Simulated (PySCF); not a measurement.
Cost against size for one kind of job: GIAO PBE0/pcSseg-1 NMR shielding, non-relativistic, gas phase in PySCF 2.14.0, density-fitted response routines; work: shieldings, charges and field gradients. Hardware: an Arm Neoverse V1 with one thread, shared host. Other jobs ran on the host; a repeat could differ by tens of per cent or more.

| species (SMILES) | atoms | electrons | basis functions | SCF cycles | wall time |
| --- | --- | --- | --- | --- | --- |
| C#P | 3 | 22 | 46 | 11 | ? |
| CC[O-] | 8 | 26 | 76 | 14 | ? |
| FBP[SiH3] | 9 | 48 | 107 | 12 | 6.7 s |
| O=[Se](=O)(F)F | 5 | 68 | 109 | 12 | 7.2 s |
| C=CC(=C)C=O | 12 | 44 | 132 | 14 | 10 s |
| CCSC(C)C | 18 | 58 | 169 | 12 | ? |
| COc1ccc([Se]C)cc1 | 20 | 100 | 244 | 12 | 68 s |

Q: Estimate the withheld figures.

A: `C#P`: 1.6 s; `CC[O-]`: 3.0 s; `CCSC(C)C`: 20 s.

Q: With all rows, how does the wall time grow with the number of basis functions N?

A: A straight line through log(time) against log(N) has slope 2.2 between N = 46 and 244, and the rows scatter about it by a factor of about 1.3 (standard error of the fit). This is a fit to these rows, whose iteration counts differ, not the method's formal scaling.

Q: Which species took longest, and how many times the shortest run?

A: `COc1ccc([Se]C)cc1`, at 68 s: about 42 times the shortest (1.6 s).
